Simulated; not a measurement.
Calculated with an electronic-structure code (gas phase, PBE0-D4/def2-TZVP geometries, no zero-point term in ΔE). CCSD(T)/CBS is the MP2 limit (def2-TZVPP, def2-QZVPP) plus CCSD(T) − MP2 in def2-TZVPP, frozen cores. This one scheme is used for every species. Functionals use def2-TZVPP. def2 core potentials past Kr. For In outer-core shells are correlated without core-valence functions, which leaves a few kJ/mol of doubt a bond. One conformer a species, not always the lowest.

`C[NH][InH][OH]` + `N[SiH3]` → `[OH][InH][NH][SiH3]` + CH₃NH₂  (ligand exchange at the In–N bond)

```json
{"level": "PBE0-D4", "ΔE (kJ/mol)": "-18.9"}
{"level": "SCS-MP2/def2-TZVPP", "ΔE (kJ/mol)": "-21.6"}
{"level": "CCSD/def2-TZVPP", "ΔE (kJ/mol)": "-21.6"}
{"level": "HF/CBS(def2)", "ΔE (kJ/mol)": "-24.2"}
```

Q: What does CCSD(T)/CBS give? (An estimate is asked.)

A: The calculation gave: -20.5 kJ/mol. The listed levels differ from it by 1.6, -1.1, -1.1, -3.7 kJ/mol.

Largest T1 diagnostic among the species: 0.016.

CCSD(T)/CBS has its own doubt, a few kJ/mol and more with outer-core shells, so smaller differences from it don't rank the levels.

Wall times of runs on species here (7 to 10 atoms): PBE0-D4/def2-TZVPP single point (4 runs), 0.6 to 4.3 s each; CCSD(T)/def2-TZVPP single point (4 runs), 3.6 s to 4 min each. They ran on 2 to 4 threads of various Arm Neoverse and Intel Xeon processors (where recorded). Some hosts were shared, so the times are rough. The program was a development build.
